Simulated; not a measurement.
Ionisation ladder of platinum, from Pt I to Pt XXII. Each ion is in the ground configuration listed by NIST, and IE = E(next ion) - E(this ion). All-electron calculation, Dirac Kohn-Sham, exchange-only PBE, spin-unpolarised, spherical densities, finite nucleus; open shells fill j = l - 1/2 first; Fermi nuclear charge, rms radius 5.427 fm. Program: a radial shooting solver on a logarithmic mesh with Libxc functionals.

| species | configuration | E (hartree) | IE, Delta-SCF (eV) | -e(HOMO) (eV) | HOMO | <r> HOMO (bohr) | IE, NIST (eV) | kind | error (eV) |
|---|---|---|---|---|---|---|---|---|---|
| Pt I | [Xe] 4f14 5d9 6s1 | -18438.1824 | 8.539 | 4.724 | 5d5/2 | 1.76 | 8.959 | exp. | -0.420 |
| Pt II | [Xe] 4f14 5d9 | -18437.8686 | 18.285 | 12.756 | 5d5/2 | 1.70 | 18.6 | exp. | -0.275 |
| Pt III | [Xe] 4f14 5d8 | -18437.1966 | 30.297 | 24.067 | 5d5/2 | 1.60 | 29 | theory | +1.297 |
| Pt IV | [Xe] 4f14 5d7 | -18436.0832 | 43.523 | 36.727 | 5d5/2 | 1.52 | 43 | theory | +0.523 |
| Pt V | [Xe] 4f14 5d6 | -18434.4838 | 57.760 | 50.486 | 5d5/2 | 1.46 | 56 | theory | +1.760 |
| Pt VI | [Xe] 4f14 5d5 | -18432.3612 | 72.870 | 65.179 | 5d5/2 | 1.41 | 75 | theory | -2.130 |
| Pt VII | [Xe] 4f14 5d4 | -18429.6832 | 90.956 | 82.740 | 5d3/2 | 1.33 | 91 | theory | -0.044 |
| Pt VIII | [Xe] 4f14 5d3 | -18426.3407 | 107.85 | 99.289 | 5d3/2 | 1.30 | 109 | theory | -1.2 |
| Pt IX | [Xe] 4f14 5d2 | -18422.3774 | 125.38 | 116.51 | 5d3/2 | 1.26 | 126 | theory | -0.6 |
| Pt X | [Xe] 4f14 5d1 | -18417.7698 | 143.50 | 134.35 | 5d3/2 | 1.23 | 145 | semi-emp. | -1.4 |
| Pt XI | [Xe] 4f14 | -18412.4961 | 218.01 | 207.33 | 5p3/2 | 1.04 | 220 | semi-emp. | -2.4 |
| Pt XII | [Kr] 4d10 4f14 5s2 5p5 | -18404.4845 | 239.63 | 228.75 | 5p3/2 | 1.03 | 245 | theory | -5.4 |
| Pt XIII | [Kr] 4d10 4f14 5s2 5p4 | -18395.6781 | 261.64 | 250.58 | 5p3/2 | 1.01 | 269 | theory | -7.4 |
| Pt XIV | [Kr] 4d10 4f14 5s2 5p3 | -18386.0629 | 284.02 | 272.77 | 5p3/2 | 1.00 | 293 | theory | -9.0 |
| Pt XV | [Kr] 4d10 4f14 5s2 5p2 | -18375.6253 | 327.73 | 315.62 | 5p1/2 | 0.929 | 332 | theory | -4.3 |
| Pt XVI | [Kr] 4d10 4f14 5s2 5p1 | -18363.5815 | 352.20 | 339.90 | 5p1/2 | 0.918 | 358 | theory | -5.8 |
| Pt XVII | [Kr] 4d10 4f14 5s2 | -18350.6385 | 414.30 | 394.23 | 4f7/2 | 0.494 | 392 | theory | +22.3 |
| Pt XVIII | [Kr] 4d10 4f13 5s2 | -18335.4130 | 455.35 | 434.35 | 5s1/2 | 0.855 | 445 | theory | +10.4 |
| Pt XIX | [Kr] 4d10 4f12 5s2 | -18318.6792 | 478.66 | 465.21 | 5s1/2 | 0.842 | 479 | theory | -0.3 |
| Pt XX | [Kr] 4d10 4f12 5s1 | -18301.0887 | 505.79 | 492.17 | 5s1/2 | 0.835 | 507 | theory | -1.2 |
| Pt XXI | [Kr] 4d10 4f12 | -18282.5012 | 561.72 | 539.64 | 4f7/2 | 0.469 | 550 | theory | +11.7 |
| Pt XXII | [Kr] 4d10 4f11 | -18261.8582 | 606.72 | 584.02 | 4f7/2 | 0.461 | 610 | theory | -3.3 |

Reference values: NIST Atomic Spectra Database (exp. = measured, semi-emp. = semi-empirical, theory = theoretical value adopted there). Errors are taken from the NIST values before rounding. The ionisation energy per charge of the ion left behind rises most, in proportion, at Pt XI ([Xe] 4f14), from 14.350 to 19.819 eV. Against the entries that are not theoretical the mean signed error is -2.1 % and the largest -4.7 %. Spin polarisation and multiplet splitting are left out, so open shells lie too high by an amount that depends on their filling.

Beside tabulated values, note that spin-unpolarised runs miss the spin-polarisation part of the exchange energy of open shells.

Run times: 23 timed runs behind this needed 0.12 to 3.7 s of wall time each (median 0.16 s), on one thread (processor not recorded).
